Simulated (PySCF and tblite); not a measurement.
The numbers below are computed, except where a source is named.
System: C2H9ClP2Si2, numbered as in [PH2:1][Si@@H:2]1[CH2:3][CH2:4][Si@H:5]([Cl:6])[PH:7]1.

For the pyramidal inversion at P7: electronic barrier 18.13 kcal/mol, zero-point change -0.51 kcal/mol, thermal and entropy terms at 350 K a further 0.26 kcal/mol (symmetry numbers apart). The minimum is C1, the saddle C1. Geometries: GFN2-xTB; energies: revPBE/pcSseg-1 + D3(BJ); zero-point and thermal terms from GFN2-xTB harmonic modes (soft modes blended into free rotors). Rates follow Eyring's equation with the number of equivalent paths and no tunnelling. (PySCF 2.14 with density fitting, tblite 0.8.)

Task: How many equivalent paths lead out of the minimum?

Result: 1: the symmetry number of the minimum is 1, that of the saddle displaced along its mode 1.

Task: Work out the rate at 350 K.

Result: ΔG‡ = 17.88 kcal/mol; k_B T/h = 7.3×10¹² s⁻¹; exp(−ΔG‡/RT) = 6.8×10⁻¹²; times 1 gives k = 50 s⁻¹. Wigner's tunnelling factor for the 530i cm⁻¹ mode would be 1.20.

Run time: the calculation behind this (16 atoms in its input) took 6.5 min of wall time on one thread of AMD EPYC, with a peak memory of 0.77 GiB. The host was shared with other jobs.
